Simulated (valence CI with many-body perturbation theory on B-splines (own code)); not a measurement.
# Level structure of Mc XI

Calculated by configuration interaction combined with many-body perturbation theory (CI+MBPT): five valence electrons over a frozen Dirac-Fock core [Rn] 5f14, radial functions for each j: 7 s, 7 p, 8 d, 6 f, 4 g, 1 h, with the one-electron correlation potential Σ1 (screened to all orders), the two-electron term Σ2, the three-electron term Σ3, Breit, model QED; selected single and double excitations, second order for the rest, scaled by the run's own slope (own B-spline code, finite nucleus).

No measured spectrum was set against this ion. As an estimate, terms of the open shell hold to 2 to 4 % of their energy, and close levels can change places. Among the levels kept, up to 1300 cm⁻¹ of a level comes from second order outside the variational space, and about a tenth of that is noise between levels of different J, which matters for small intervals. Excitations out of the core, of the other parity, are not computed and may begin above about 43.4 eV (a cautious bound); beyond it only levels of the ground parity were kept, without lifetimes. The start configuration was taken from a lighter ion of the sequence.

Levels 46 to 90 of 130, with energies above the lowest level, (6d3/2^4 6d5/2) J=5/2. "Leading %" is the weight of the configuration and term that name the level; weights of strongly mixed levels are sums over their largest components and can fall short. In the jj column 3d3/2^4 stands for four electrons in 3d with j = 3/2.

```csv
No.,Configuration,Term,J,E (eV),Leading %,g,Second component,Leading jj
46,6d5,2D,5/2,26.695,26,1.237,14 % 6d4.7s 6D,6d5/2^5 (54 %)
47,6d4.7s,6D,9/2,26.883,37,1.238,35 % 6d4.7s 4H,6d3/2^2 6d5/2^2 7s (90 %)
48,6d4.7s,6D,5/2,26.934,21,1.301,17 % 6d5 2D,6d3/2^2 6d5/2^2 7s (46 %)
49,6d4.7s,6D,1/2,27.097,36,2.206,27 % 6d4.7s 4P,6d3/2^2 6d5/2^2 7s (87 %)
50,6d4.7s,6D,7/2,27.124,40,1.270,21 % 6d4.7s 4G,6d3/2^2 6d5/2^2 7s (77 %)
51,6d4.7s,4H,11/2,27.911,63,1.164,29 % 6d4.7s 4G,6d3/2^2 6d5/2^2 7s (98 %)
52,6d4.7s,4F,3/2,27.994,26,1.141,19 % 6d4.7s 6D,6d3/2^2 6d5/2^2 7s (88 %)
53,6d4.7s,4H,7/2,28.474,32,1.058,19 % 6d4.7s 4D,6d3/2^2 6d5/2^2 7s (96 %)
54,6d4.7s,4H,13/2,28.577,55,1.162,44 % 6d4.7s 2I,6d3/2^2 6d5/2^2 7s (96 %)
55,6d4.7s,4D,5/2,28.850,47,1.092,34 % 6d4.7s 4G,6d3/2^2 6d5/2^2 7s (95 %)
56,6d4.7s,4D,3/2,28.853,64,1.344,28 % 6d4.7s 4P,6d3/2^2 6d5/2^2 7s (96 %)
57,6d4.7s,4F,5/2,29.115,46,1.175,26 % 6d4.7s 4D,6d3/2^2 6d5/2^2 7s (93 %)
58,6d4.7s,2H,9/2,29.212,34,1.068,22 % 6d4.7s 4G,6d3/2^2 6d5/2^2 7s (94 %)
59,6d4.7s,4D,1/2,29.561,68,0.366,20 % 6d4.7s 2P,6d3/2^2 6d5/2^2 7s (96 %)
60,6d4.7s,2F,7/2,29.582,34,1.190,29 % 6d4.7s 4D,6d3/2^2 6d5/2^2 7s (93 %)
61,6d4.7s,2G,9/2,29.685,45,1.105,24 % 6d4.7s 4G,6d3/2^2 6d5/2^2 7s (92 %)
62,6d4.7s,2I,11/2,29.808,54,1.012,36 % 6d4.7s 2H,6d3/2^2 6d5/2^2 7s (98 %)
63,6d4.7s,2G,7/2,30.297,66,0.968,15 % 6d4.7s 4G,6d3/2^2 6d5/2^2 7s (92 %)
64,6d4.7s,2D,3/2,30.496,27,0.985,27 % 6d4.7s 2P,6d3/2^2 6d5/2^2 7s (80 %)
65,6d4.7s,2F,5/2,30.573,41,1.068,18 % 6d4.7s 4P,6d3/2^2 6d5/2^2 7s (90 %)
66,6d4.7p,4D°,1/2,30.807,36,0.707,24 % 6d4.7p 2P°,6d3/2^4 7p1/2 (96 %)
67,6d4.7s,4F,9/2,31.252,64,1.279,18 % 6d4.7s 2G,6d3/2^2 6d5/2^2 7s (88 %)
68,6d4.7s,4F,3/2,31.294,57,0.669,24 % 6d4.7s 2D,6d3/2^2 6d5/2^2 7s (93 %)
69,6d4.7s,4P,5/2,31.381,36,1.262,18 % 6d4.7s 4F,6d3/2^2 6d5/2^2 7s (91 %)
70,6d4.7s,2F,7/2,32.747,30,1.141,27 % 6d4.7s 2G,6d3/2^2 6d5/2^2 7s (83 %)
71,6d4.7s,2D,5/2,33.163,36,1.277,26 % 6d4.7s 4P,6d3/2^2 6d5/2^2 7s (82 %)
72,6d4.7s,2G,9/2,33.897,27,1.221,23 % 6d4.7s 6D,6d3/2 6d5/2^3 7s (79 %)
73,6d4.7s,2D,3/2,33.926,31,1.151,28 % 6d4.7s 2P,6d3/2^2 6d5/2^2 7s (84 %)
74,6d4.7s,4F,7/2,34.065,27,1.242,17 % 6d4.7s 4D,6d3/2 6d5/2^3 7s (76 %)
75,6d4.7s,4G,11/2,34.599,59,1.202,31 % 6d4.7s 4H,6d3/2 6d5/2^3 7s (98 %)
76,6d4.7s,4P,1/2,34.856,47,1.937,29 % 6d4.7s 2S,6d3/2^2 6d5/2^2 7s (49 %)
77,6d4.7s,2I,13/2,35.066,55,1.145,44 % 6d4.7s 4H,6d3/2 6d5/2^3 7s (96 %)
78,6d4.7s,2D,3/2,35.300,32,1.244,27 % 6d4.7s 4P,6d3/2 6d5/2^3 7s (82 %)
79,6d4.7s,2F,5/2,35.326,29,1.061,26 % 6d4.7s 4D,6d3/2 6d5/2^3 7s (93 %)
80,6d4.7s,4D,1/2,35.329,44,0.932,26 % 6d4.7s 2P,6d3/2 6d5/2^3 7s (78 %)
81,6d4.7s,4D,7/2,35.398,40,1.100,25 % 6d4.7s 2G,6d3/2 6d5/2^3 7s (96 %)
82,6d4.7p,4P°,1/2,35.657,37,1.704,20 % 6d4.7p 6F°,6d3/2^3 6d5/2 7p1/2 (97 %)
83,6d4.7s,4P,5/2,36.189,33,1.216,28 % 6d4.7s 4F,6d3/2 6d5/2^3 7s (85 %)
84,6d4.7s,2G,9/2,36.328,52,1.085,17 % 6d4.7s 2H,6d3/2 6d5/2^3 7s (93 %)
85,6d4.7p,6F°,3/2,36.356,40,1.119,33 % 6d4.7p 4D°,6d3/2^3 6d5/2 7p1/2 (95 %)
86,6d4.7s,2H,11/2,36.365,57,1.039,35 % 6d4.7s 2I,6d3/2 6d5/2^3 7s (98 %)
87,6d4.7s,4D,7/2,36.482,29,1.191,25 % 6d4.7s 2F,6d3/2 6d5/2^3 7s (94 %)
88,6d4.7s,4F,3/2,36.630,38,0.876,28 % 6d4.7s 2P,6d3/2 6d5/2^3 7s (95 %)
89,6d4.7s,2D,5/2,37.277,39,1.038,34 % 6d4.7s 2F,6d3/2 6d5/2^3 7s (92 %)
90,6d4.7p,6F°,5/2,37.734,21,1.085,11 % 6d4.7p 4G°,6d3/2^3 6d5/2 7p1/2 (90 %)
```

Where two levels of one J and parity lie close, their mixing, g and order are uncertain.

The calculation behind this took 27 min of wall time on one thread of Intel Xeon at 2.3 GHz. The host was shared, so the time is rough.
